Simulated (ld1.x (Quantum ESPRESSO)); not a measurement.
**Cutoff test, Cr (Z = 24), TM**

| Property | Result |
| --- | --- |
| Element | Cr |
| Generator | ld1.x (Quantum ESPRESSO) 7.5 |
| Type | norm-conserving Troullier–Martins (Kleinman–Bylander form) |
| Functional | PBEsol |
| Relativity | scalar-relativistic |
| Frozen core | [Ar] |
| Valence charge | 6 |
| Reference configuration | 3d5 4s0.75 4p0 (charge +0.25) |
| Partial waves | 4p (bound, empty): rc 2.35 bohr; 3d (bound): rc 2.05 bohr; 4s (bound): rc 2.75 bohr |
| Local potential | the s channel |
| Core correction | Bessel-smoothed model core inside 1.20 bohr |

The pseudo-atom Hamiltonian at the reference potential is diagonalised in spherical Bessel functions j_l(qr) that vanish at 20 bohr, with q² up to the cutoff. All-electron valence levels (Ry): 4p -0.1538, 3d -0.3325, 4s -0.3973.

Task: How do the lowest levels (Ry) of each channel move with the cutoff, and are there ghosts?

Result:

| cutoff (Ry) | p #1 | d #1 | s #1 | s #2 | f #1 | f #2 | Σ f·Δε (mRy) |
| --- | --- | --- | --- | --- | --- | --- | --- |
| 8 | -0.1483 | 0.0054 | -0.3955 | -0.0411 | 0.0698 | 0.1862 | 1690.8 |
| 12 | -0.1513 | 0.0052 | -0.3964 | -0.0412 | 0.0698 | 0.1862 | 1689.0 |
| 15 | -0.1529 | 0.0049 | -0.3969 | -0.0413 | 0.0698 | 0.1862 | 1687.2 |
| 21 | -0.1536 | 0.0021 | -0.3972 | -0.0413 | 0.0698 | 0.1862 | 1672.9 |
| 25 | -0.1537 | -0.0029 | -0.3973 | -0.0413 | 0.0698 | 0.1862 | 1648.1 |
| 35 | -0.1537 | -0.1909 | -0.3973 | -0.0413 | 0.0698 | 0.1862 | 707.9 |
| 45 | -0.1538 | -0.3071 | -0.3973 | -0.0413 | 0.0698 | 0.1862 | 127.0 |
| 50 | -0.1538 | -0.3259 | -0.3973 | -0.0413 | 0.0698 | 0.1862 | 33.0 |
| 60 | -0.1538 | -0.3317 | -0.3973 | -0.0413 | 0.0698 | 0.1862 | 3.8 |
| 70 | -0.1538 | -0.3323 | -0.3973 | -0.0413 | 0.0698 | 0.1862 | 1.0 |
| 90 | -0.1538 | -0.3324 | -0.3973 | -0.0413 | 0.0698 | 0.1862 | 0.7 |
| 400 | -0.1538 | -0.3325 | -0.3973 | -0.0413 | 0.0698 | 0.1862 | 0.0 |

Result: no extra level below or beside the all-electron valence levels (p, d, s, f tested); 10 mRy is reached at 60 Ry and 1 mRy at 70 Ry.

Its largest configuration-test error is -1138 meV.

The run behind this needed 1.4 s (wall time) on one thread (processor not recorded).
